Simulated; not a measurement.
Ionisation of neutral hassium, [Rn] 5f14 6d6 7s2, to [Rn] 5f14 6d5 7s2 as the strength of local exchange is varied. All-electron calculation, scalar-relativistic Kohn-Sham, Slater X-alpha exchange (alpha = 2/3 is LDA exchange), no correlation, spin-polarised, spherical densities, finite nucleus; open shells are filled with parallel spins first (spin-orbit coupling, left out, can overturn this in heavy ions); Fermi nuclear charge, rms radius 5.97 fm (estimated from 0.836 A^(1/3) + 0.57 fm). Program: a radial shooting solver on a logarithmic mesh with Libxc functionals.

alpha  E(Hs) (hartree)  exchange (hartree)  IE (eV)  -e of the level emptied (eV)  <r> of it (bohr)
0.556      -42391.9089           -503.0785    5.847                    2.005 (6d)             2.268
0.643      -42471.6275           -582.9511    6.573                    2.614 (6d)             2.206
0.667      -42493.6466           -605.0396    6.782                    2.792 (6d)             2.190
0.7        -42523.9426           -635.4498    7.074                    3.044 (6d)             2.169
0.794      -42610.3647           -722.3179    7.944                    3.804 (6d)             2.112
0.932      -42737.5737           -850.5036    9.317                    5.030 (6d)             2.037
1.021      -42819.8246           -933.5873   10.262                    5.888 (6d)             1.992

NIST Atomic Spectra Database: 7.6 +/- 0.5 eV (semi-empirical). The Delta-SCF value meets it near alpha = 0.76. Open shells are spherical and high-spin; term and fine-structure splittings are not resolved. Spin-orbit splitting is averaged out at the scalar-relativistic level.

Run times: 14 timed runs behind this took 0.34 to 0.39 s of wall time each (median 0.36 s), on one thread (processor not recorded).
